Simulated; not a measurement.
Sg+, configuration [Rn] 5f14 6d3 7s2. All-electron calculation, Dirac Kohn-Sham, PBE, spin-unpolarised, spherical densities, point nucleus; open shells are shared between the two j in proportion to 2j + 1. Program: a radial shooting solver on a logarithmic mesh with Libxc functionals.

Unscreened Slater integrals over Kohn-Sham orbitals (eV). Large and small components are both included. Empty in this configuration: 7p1/2.

integral,value
"F0(6d5/2,6d5/2)",11.062
"F2(6d5/2,6d5/2)",5.7670
"F4(6d5/2,6d5/2)",3.8000
"F0(6d5/2,6d3/2)",11.445
"F2(6d5/2,6d3/2)",5.9552
"G2(6d5/2,6d3/2)",5.9303
"G4(6d5/2,6d3/2)",3.9144
"F0(6d5/2,7s1/2)",9.6170
"G2(6d5/2,7s1/2)",3.8941
"F0(6d5/2,5f7/2)",14.079
"F2(6d5/2,5f7/2)",3.9042
"F4(6d5/2,5f7/2)",1.9075
"G1(6d5/2,5f7/2)",1.5586
"G3(6d5/2,5f7/2)",1.2881
"G5(6d5/2,5f7/2)",1.0053
"F0(6d5/2,7p1/2)",8.3271
"G3(6d5/2,7p1/2)",2.1628
"F0(6d3/2,6d3/2)",11.875
"F2(6d3/2,6d3/2)",6.2109
"F0(6d3/2,7s1/2)",9.8323
"G2(6d3/2,7s1/2)",3.5790
"F0(6d3/2,5f7/2)",14.980
"F2(6d3/2,5f7/2)",4.4714
"G3(6d3/2,5f7/2)",1.5988
"G5(6d3/2,5f7/2)",1.2373
"F0(6d3/2,7p1/2)",8.4575
"G1(6d3/2,7p1/2)",2.7415
"F0(7s1/2,7s1/2)",8.7995
"F0(7s1/2,5f7/2)",11.193
"G3(7s1/2,5f7/2)",0.52247
"F0(7s1/2,7p1/2)",7.8422
"G1(7s1/2,7p1/2)",5.1144
"F0(5f7/2,5f7/2)",28.157
"F2(5f7/2,5f7/2)",14.147
"F4(5f7/2,5f7/2)",9.3310
"F6(5f7/2,5f7/2)",6.8918
"F0(5f7/2,7p1/2)",9.2718
"G4(5f7/2,7p1/2)",0.31590
"F0(7p1/2,7p1/2)",7.1818

Cost: the calculation behind this took 0.34 s (wall time) on one thread (processor not recorded).
